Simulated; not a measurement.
The same atomization along the group F, Cl, Br.

Computed with an electronic-structure code on PBE0-D4/def2-TZVP structures; ΔE is electronic, products minus reactants. CCSD(T)/CBS is the MP2 limit (def2-TZVPP, def2-QZVPP) plus CCSD(T) − MP2 in def2-TZVPP, frozen cores. This one scheme is used for every species, atoms too. Open shells (•) are unrestricted, without spin–orbit coupling. Spin–orbit coupling would lower the free atoms: a little for C, Cl, F; clearly for Br. For Br outer-core shells are correlated without core-valence functions, so the limit isn't a true one: a few kJ/mol of doubt a bond, and 10 to 20 or more in all where bonds break to atoms. Scalar relativity is left out up to krypton. One conformer a species, not always the lowest.

(1) Order these by ΔE at CCSD(T)/CBS, lowest first. (An estimate is asked.)
A. `CCC(C)Cl` → 4 C• + Cl• + 9 H•
B. `CCC(C)Br` → 4 C• + Br• + 9 H•
C. `CCC(C)F` → 4 C• + F• + 9 H•

Largest T1 diagnostic: 0.010, for `CCC(C)F`.

Answers

(1) B (+1274.3 kcal/mol), A (+1284.1 kcal/mol), C (+1314.0 kcal/mol).

For atomizations the MP2-based limit and the directly extrapolated one differ by several kJ/mol either way, and by 10 to 25 for some Ge, Se and Sn compounds, so smaller differences from it don't rank the levels.

Wall-clock times of runs on species here: CCSD(T)/def2-TZVPP single point (3 runs), 15 s to 5.3 min each. They ran on 2 to 4 threads of AMD EPYC 7R13 or Arm Neoverse V2 (where recorded), plus one NVIDIA H100 GPU for one of the runs. Some shared hosts and GPUs; development build.
